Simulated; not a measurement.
Method: frozen-core CCSD(T)/def2-TZVPP // B3LYP-D3(BJ)/def2-SVP. The restricted HF reference is unstable towards unrestricted orbitals.

Input:
```yaml
crystal:
  periodic: [false, false, false]
  atoms:
    - { symbol: C, position_ang: [-2.405337, -0.480143, 0.032323] }
    - { symbol: C, position_ang: [-2.062243, 0.849017, 0.30419] }
    - { symbol: C, position_ang: [-0.790082, 1.429339, 0.358683] }
    - { symbol: C, position_ang: [0.454884, 0.836784, 0.157506] }
    - { symbol: C, position_ang: [1.703095, 1.485441, 0.228337] }
    - { symbol: C, position_ang: [2.712506, 0.541455, -0.03647] }
    - { symbol: C, position_ang: [2.136314, -0.719054, -0.279906] }
    - { symbol: C, position_ang: [0.737018, -0.598884, -0.173515] }
    - { symbol: C, position_ang: [-0.189874, -1.624961, -0.345527] }
    - { symbol: C, position_ang: [-1.585463, -1.577159, -0.255183] }
    - { symbol: H, position_ang: [-3.479091, -0.694484, 0.046784] }
    - { symbol: H, position_ang: [-2.900317, 1.523944, 0.500167] }
    - { symbol: H, position_ang: [-0.764287, 2.499634, 0.591924] }
    - { symbol: H, position_ang: [1.847308, 2.542154, 0.451845] }
    - { symbol: H, position_ang: [3.782534, 0.755044, -0.050874] }
    - { symbol: H, position_ang: [2.669295, -1.640592, -0.512493] }
    - { symbol: H, position_ang: [0.238749, -2.604546, -0.584875] }
    - { symbol: H, position_ang: [-2.105009, -2.523089, -0.432915] }
basis:
  gaussian: { orbitals: def2-TZVPP }
correlation:
  method: ccsd_t
```

Output:

```
Functional definition: HF
2562 factors; integrals over basis functions are off by at most 1.0e-3 eV
mean field evaluation 1: about -10426.5312 eV, gradient 4.5e1 eV
mean field evaluation 2: about -10427.0943 eV, gradient 4.5e1 eV
mean field evaluation 4: about -10433.0604 eV, gradient 7.8e0 eV
mean field evaluation 8: about -10433.2307 eV, gradient 4.5e-1 eV
mean field evaluation 16: about -10426.5298 eV, gradient 4.5e1 eV
mean field -10433.23172213 eV, -383.4141938899 hartree, gradient 2.8e-6 eV, S^2 0.000000; 0 other end points of the search recorded, 0 dependent functions left out; unrestricted orbitals would lower it
10 core orbitals not correlated
reference -10433.23172213 eV, -383.4141938899 hartree; 24, 24 occupied and 388, 388 virtual orbitals, 2562 factors
second order -43.02102622 eV of doubles, -0.00000000 eV of singles
cycle   1  -41.94360330 eV  change     1.1e0 eV  update   1.8e-1
cycle   2  -43.17662406 eV  change    -1.2e0 eV  update   7.3e-2
cycle   3  -43.48083919 eV  change   -3.0e-1 eV  update   2.8e-2
cycle   4  -43.51298202 eV  change   -3.2e-2 eV  update   1.1e-2
cycle   5  -43.50488644 eV  change    8.1e-3 eV  update   5.7e-3
cycle   6  -43.50743331 eV  change   -2.5e-3 eV  update   2.3e-3
cycle   7  -43.50810936 eV  change   -6.8e-4 eV  update   1.0e-3
cycle   8  -43.50757799 eV  change    5.3e-4 eV  update   4.7e-4
cycle   9  -43.50762122 eV  change   -4.3e-5 eV  update   1.7e-4
cycle  10  -43.50777739 eV  change   -1.6e-4 eV  update   6.8e-5
cycle  11  -43.50761558 eV  change    1.6e-4 eV  update   2.9e-5
cycle  12  -43.50765271 eV  change   -3.7e-5 eV  update   1.8e-5
perturbative correction -2.58267791 eV, -0.0949116626 hartree
Total energy: -10479.32205275 eV, -385.1079822991 hartree
```

Cost: roughly 5 core-hours.
